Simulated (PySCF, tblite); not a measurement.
Isomers of C4H9Si2 (doublet state), one GFN2-xTB conformer each. Single-point energies are computed at B3LYP/pcH-1 (PySCF, gas phase, no added dispersion term), electronic only. GFN2-xTB treats the open shell by occupation alone, and not every SCF solution was tested for stability.

**Question.** Rank them by B3LYP/pcH-1 energy, lowest first (kcal/mol).
A. `[H]/[C:1]=[CH:2]/[C:3]([SiH3:4])=[CH:5]/[SiH3:6]` (doublet state) with C1–C2–C3–Si4 -1°
B. `[CH:1]#[C:2][SiH:3][CH2:4][CH2:5][SiH3:6]` (doublet state) with C2–Si3–C4–C5 58°, Si3–C4–C5–Si6 70°
C. `[CH:1]#[C:2][SiH2:3][CH2:4][CH2:5][SiH2:6]` (doublet state) with C2–Si3–C4–C5 -58°, Si3–C4–C5–Si6 -178°, C4–C5–Si6–H -64° and 64°
D. `[CH2:1]=[CH:2]/[C:3]([SiH2:4])=[CH:5]/[SiH3:6]` (doublet state) with C1–C2–C3–Si4 -18°
E. `[CH2:1]=[CH:2]/[C:3]([SiH3:4])=[CH:5]/[SiH2:6]` (doublet state) with C1–C2–C3–Si4 0°, C3–C5–Si6–H -179° and 1°
F. `[C](/C(=C/[SiH3])[SiH3])=C` [radical]
G. `[CH:1]#[C:2][SiH2:3][CH:4][CH2:5][SiH3:6]` (doublet state) with C2–Si3–C4–C5 38°, Si3–C4–C5–Si6 95°

**Answer.** E (0.0), D (4.7), C (5.4), B (5.6), F (7.7), G (9.7), A (25.8).

Neighbours under 5.0 kcal/mol apart (C=C/C([SiH3])=C/[SiH2] and C=C/C([SiH2])=C/[SiH3]; C=C/C([SiH2])=C/[SiH3] and C#C[SiH2]CC[SiH2]; C#C[SiH2]CC[SiH2] and C#C[SiH]CC[SiH3]; C#C[SiH]CC[SiH3] and C=[C]/C([SiH3])=C/[SiH3]; others) can change places with a better method, another conformer or zero-point energy. GFN2-xTB itself gives, in the same order: 0.0, 4.1, 23.0, 20.7, 9.8, 25.8, 31.9. Both levels put the same isomer lowest; measured from each level's own lowest isomer, the values differ by up to 17.6 kcal/mol (C#C[SiH2]CC[SiH2]: 23.0 against 5.4).

**Question.** What happens when harmonic zero-point energies from GFN2-xTB frequencies are added?

**Answer.** 
```json
{"SMILES": "C=C/C([SiH3])=C/[SiH2]", "ZPE (kcal/mol)": "63.8", "electronic (kcal/mol)": "0.0", "with ZPE (kcal/mol)": "0.0"}
{"SMILES": "C=C/C([SiH2])=C/[SiH3]", "ZPE (kcal/mol)": "63.8", "electronic (kcal/mol)": "4.7", "with ZPE (kcal/mol)": "4.6"}
{"SMILES": "C#C[SiH2]CC[SiH2]", "ZPE (kcal/mol)": "65.6", "electronic (kcal/mol)": "5.4", "with ZPE (kcal/mol)": "7.2"}
{"SMILES": "C#C[SiH]CC[SiH3]", "ZPE (kcal/mol)": "65.7", "electronic (kcal/mol)": "5.6", "with ZPE (kcal/mol)": "7.5"}
{"SMILES": "C=[C]/C([SiH3])=C/[SiH3]", "ZPE (kcal/mol)": "60.7", "electronic (kcal/mol)": "7.7", "with ZPE (kcal/mol)": "4.6"}
{"SMILES": "C#C[SiH2][CH]C[SiH3]", "ZPE (kcal/mol)": "62.6", "electronic (kcal/mol)": "9.7", "with ZPE (kcal/mol)": "8.5"}
{"SMILES": "[H]/[C]=C/C([SiH3])=C/[SiH3]", "ZPE (kcal/mol)": "60.7", "electronic (kcal/mol)": "25.8", "with ZPE (kcal/mol)": "22.7"}
```

The zero-point energies span 5.0 kcal/mol. The lowest isomer stays, but the order above it changes.

Wall-clock times with 15 atoms in the input: PySCF (7 runs), 55 s to 1.8 min each. They ran on one thread of various Arm Neoverse and Intel Xeon processors. The times give a sense of scale. The hosts were shared with other jobs.
